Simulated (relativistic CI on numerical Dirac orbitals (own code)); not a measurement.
## Es21+: q coefficients and field-shift factors

Calculated at this level of theory: Dirac-Coulomb-Breit CI, separate exchange-only KLI orbitals for each configuration, derivatives by finite differences, unscaled Slater integrals, QED left out (own radial code, finite nucleus).

Configurations in the expansion (outside the closed core [Kr] 4d10 4f14 5s2): 5p6.5d10, 5p6.5d9.5f, 5p6.5d9.6s, 5p5.5d10.5f, 5p6.5d9.6p. Double excitations out of closed p, d and f shells are left out; levels of such configurations are missing from the list, as are those of other unlisted configurations, and high levels can miss mixing partners.

With x = (α/α₀)² − 1 an excitation energy changes as ω = ω₀ + qx; K = 2q/ω₀ is the relative enhancement. Terms are leading LS components, so labels can repeat. The field-shift factor is F = δν/δ⟨r²⟩ for the transition from the lowest level.

Lowest level 5p6.5d10 1S_0.

```csv
Level,ω₀ (cm⁻¹),q (cm⁻¹),K,F (GHz/fm²)
5p6.5d9.6s 3D_3,1034664,-619700,-1.2,2520
5p6.5d9.6s 1D_2,1043580,-612900,-1.17,2490
5p6.5d9.5f 3P°_0,1099939,-14700,-0.0267,90.5
5p6.5d9.5f 3P°_1,1112934,-10590,-0.019,92.3
5p6.5d9.5f 3D°_2,1135353,-9817,-0.0173,95.1
5p6.5d9.5f 3H°_5,1136735,-14900,-0.0262,92.4
5p6.5d9.5f 3F°_3,1151128,-15060,-0.0262,94.6
5p6.5d9.5f 3H°_6,1151491,5390,0.00936,99.4
5p6.5d9.5f 3G°_4,1155481,-14380,-0.0249,93.4
5p6.5d9.5f 1D°_2,1157990,2033,0.00351,98.7
5p6.5d9.6s 3D_1,1160905,-493400,-0.85,2540
5p6.5d9.6s 3D_2,1167012,-489700,-0.839,2520
5p6.5d9.5f 3F°_4,1175338,5327,0.00906,101
```

At this charge energies of transitions that change n are usually good to better than 1 %, and those within a shell (Δn = 0) to a few per cent.
